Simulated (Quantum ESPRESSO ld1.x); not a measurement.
The numbers below are computed, except where a source is named.
Species: the curium ion Cm2+. Configuration: [Rn] 5f8 (the NIST ground configuration). Code: ld1.x of Quantum ESPRESSO 7.5. Model: scalar-relativistic Kohn-Sham, Slater X-alpha with alpha = 1, spin-unpolarised, spherical densities, point nucleus.

Radial electron density D(r) = 4 pi r^2 rho(r):

r (bohr)  D(r) (e/bohr)
0.001145          33.24
0.001333          39.78
0.001564          47.73
0.001821          56.33
0.002137          66.46
0.002508          77.58
0.002919          88.81
0.003426          100.9
0.003988          112.2
0.004681          123.1
0.005449          131.7
0.006394          138.1
0.007444          140.9
0.008736          140.2
0.01025           136.2
0.01193           130.6
0.014             125.1
0.0163            123.2
0.01913           127.4
0.02227           138.6
0.02614           156.5
0.03043           175.1
0.03571           189.1
0.04191           191.2
0.04878           181.1
0.05725           164.1
0.06665           153.2
0.07821           156.7
0.09105           172.2
0.1068            186.1
0.1244            180.9
0.146             154.4
0.1713            126.1
0.1994            118.2
0.234             129.8
0.2724            138.0
0.3197            123.3
0.3722            91.67
0.4368            61.66
0.5085            48.80
0.5967            46.29
0.7002            42.94
0.8152            35.23
0.9566            26.05
1.114             19.52
1.307             14.84
1.521             11.09
1.785             7.283
2.079             4.174
2.439             1.909
2.862            0.6975
3.332            0.2135
3.91            0.04758
4.552          0.008902
5.342          0.001170
6.219         0.0001314

D(r) has 4 maxima, at r = 0.00781, 0.0396, 0.111, 0.270 bohr, and minima at 0.0160, 0.0699, 0.195 bohr, inside which lie 1.82, 10.78, 30.24 electrons.

The run behind this took 0.74 s on one thread (processor not recorded).
